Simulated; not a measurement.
# Nudged elastic band run: H3SbTe

input.yaml

```yaml
crystal:
  periodic: [false, false, false]
  atoms:
    - { symbol: Sb, position_ang: [-0.759741, -1.012489, -0.537407] }
    - { symbol: Te, position_ang: [0.196097, 1.604389, -1.005883] }
    - { symbol: H, position_ang: [-1.210386, -0.711875, 1.097687] }
    - { symbol: H, position_ang: [0.763049, -1.63003, -0.021429] }
    - { symbol: H, position_ang: [1.060781, 1.676405, 0.425732] }
basis:
  gaussian: { orbitals: def2-mTZVP }
hamiltonian:
  xc: b3lyp
neb:
  order_check: false
  images: 9
  f_tol: 0.05
  max_iterations: 60
  final_atoms:
    - { symbol: Sb, position_ang: [0.02935436, -0.83544052, 0.71693547] }
    - { symbol: Te, position_ang: [0.19317769, 1.4733304, -0.89223808] }
    - { symbol: H, position_ang: [-1.67299911, -0.99505497, 0.50311419] }
    - { symbol: H, position_ang: [0.29873435, -1.91330376, -0.60043926] }
    - { symbol: H, position_ang: [1.2015327, 2.19686885, 0.23132768] }
  initial_path:
    images:
      - { positions_ang: [[-0.759741, -1.012489, -0.537407], [0.196097, 1.604389, -1.005883], [-1.210386, -0.711875, 1.097687], [0.763049, -1.63003, -0.021429], [1.060781, 1.676405, 0.425732]] }
      - { positions_ang: [[-0.68909732, -1.02750386, -0.40052682], [0.18584321, 1.57295802, -0.99192642], [-1.33739181, -0.66072465, 1.06991293], [0.81370498, -1.65783362, -0.14512448], [1.07674093, 1.69950411, 0.42636478]] }
      - { positions_ang: [[-0.61845363, -1.04251872, -0.26364663], [0.17558942, 1.54152704, -0.97796984], [-1.46439761, -0.6095743, 1.04213887], [0.86436096, -1.68563724, -0.26881995], [1.09270087, 1.72260322, 0.42699756]] }
      - { positions_ang: [[-0.54780995, -1.05753359, -0.12676645], [0.16533563, 1.51009606, -0.96401327], [-1.59140342, -0.55842394, 1.0143648], [0.91501693, -1.71344086, -0.39251543], [1.1086608, 1.74570233, 0.42763034]] }
      - { positions_ang: [[-0.47716627, -1.07254845, 0.01011374], [0.15508184, 1.47866508, -0.95005669], [-1.71840923, -0.50727359, 0.98659073], [0.96567291, -1.74124447, -0.5162109], [1.12462074, 1.76880144, 0.42826312]] }
      - { positions_ang: [[-0.40652258, -1.08756331, 0.14699392], [0.14482805, 1.44723409, -0.93610011], [-1.84541503, -0.45612324, 0.95881667], [1.01632889, -1.76904809, -0.63990638], [1.14058067, 1.79190055, 0.4288959]] }
      - { positions_ang: [[-0.31934719, -1.03713875, 0.26098223], [0.15449798, 1.45245335, -0.9273277], [-1.81093185, -0.56390958, 0.86767617], [0.87280998, -1.79789923, -0.63201295], [1.15277108, 1.87289421, 0.38938225]] }
      - { positions_ang: [[-0.2321718, -0.9867142, 0.37497054], [0.16416791, 1.45767262, -0.9185553], [-1.77644866, -0.67169593, 0.77653568], [0.72929107, -1.82675036, -0.62411953], [1.16496148, 1.95388787, 0.34986861]] }
      - { positions_ang: [[-0.14499641, -0.93628964, 0.48895885], [0.17383784, 1.46289188, -0.90978289], [-1.74196548, -0.77948228, 0.68539518], [0.58577217, -1.85560149, -0.61622611], [1.17715189, 2.03488153, 0.31035497]] }
      - { positions_ang: [[-0.05782103, -0.88586508, 0.60294716], [0.18350777, 1.46811114, -0.90101048], [-1.70748229, -0.88726862, 0.59425469], [0.44225326, -1.88445263, -0.60833268], [1.18934229, 2.11587519, 0.27084132]] }
      - { positions_ang: [[0.02935436, -0.83544052, 0.71693547], [0.19317769, 1.4733304, -0.89223808], [-1.67299911, -0.99505497, 0.50311419], [0.29873435, -1.91330376, -0.60043926], [1.2015327, 2.19686885, 0.23132768]] }
```

Command:

```bash
$ dft run input.yaml --threads 1 --pin off --max-ram 2048MiB --backend cpu --events-out ev --progress --plain --runs-dir out
```

Output, in part (warnings, iteration lines, the closing report on the highest movable image, with atoms numbered from 0):

```
NEB end point (image 0): max|allowed force component| = 4.023e-3 eV/Å (the criterion of neb.relax_end_points is 1.000e-2)
NEB end point (image 10): max|allowed force component| = 4.918e-3 eV/Å (the criterion of neb.relax_end_points is 1.000e-2)
NEB iter   1: max|band force component| = 2.371e0 eV/Å  barrier→ = 3.5590 eV  barrier← = 3.5964 eV  Δτ_max = 0.2000 Å  (364 SCF iters)
NEB iter   2: max|band force component| = 1.834e0 eV/Å  barrier→ = 2.7787 eV  barrier← = 2.8161 eV  Δτ_max = 0.2000 Å  (266 SCF iters)
NEB iter   3: max|band force component| = 8.501e-1 eV/Å  barrier→ = 2.1466 eV  barrier← = 2.1839 eV  Δτ_max = 0.1930 Å  (258 SCF iters)
NEB iter   4: max|band force component| = 7.902e-1 eV/Å  barrier→ = 1.9491 eV  barrier← = 1.9864 eV  Δτ_max = 0.0708 Å  (260 SCF iters)
NEB iter   5: max|band force component| = 1.018e0 eV/Å  barrier→ = 1.9844 eV  barrier← = 2.0218 eV  CI = image 6  Δτ_max = 0.0531 Å  (273 SCF iters)
NEB iter   6: max|band force component| = 2.034e-1 eV/Å  barrier→ = 2.0294 eV  barrier← = 2.0667 eV  CI = image 6  Δτ_max = 0.0217 Å  (248 SCF iters)
NEB iter   7: max|band force component| = 3.649e-2 eV/Å  barrier→ = 2.0275 eV  barrier← = 2.0648 eV  CI = image 6  Δτ_max = 0.0000 Å  (452 SCF iters)
Total energy: -13882.59813158 eV, -510.1760713727 hartree
Atom 0 at    -0.347183    -0.759795    -0.017212 Å, force    -0.016677    -0.016794    -0.019901 eV/Å
Atom 1 at     0.287176     1.673961    -0.912085 Å, force     0.008073     0.001765     0.009548 eV/Å
Atom 2 at    -1.712810    -1.045490     0.901164 Å, force     0.006417    -0.002751     0.005404 eV/Å
Atom 3 at     0.561491    -2.110553    -0.391156 Å, force    -0.002431    -0.001643     0.007478 eV/Å
Atom 4 at     1.261126     2.168277     0.377989 Å, force     0.004619     0.019423    -0.002530 eV/Å
Dipole moment:     0.039765     0.092832    -0.006553 e Å
```

The run converged. A vibrational analysis at the climbing image gives one clearly imaginary mode, 1017i cm⁻¹: a first-order saddle point.

Final band (atoms are numbered from 1 in the order of the input):

```tsv
image	path coordinate (Å)	energy (eV)	height of Sb1 over the plane of its neighbours (Å)
0	0.00	0.00	-1.06
1	0.26	0.03	-1.01
2	0.51	0.11	-0.94
3	0.77	0.28	-0.80
4	1.03	0.72	-0.56
5	1.28	1.51	-0.27
6	1.54	2.03	0.02
7	1.83	1.40	0.35
8	2.11	0.52	0.66
9	2.40	0.08	0.91
10	2.68	-0.04	1.08
```

The run took 2.8 min on 1 thread of Intel(R) Xeon(R) 6975P-C (Granite Rapids), on a shared host, peak memory 0.2 GiB.
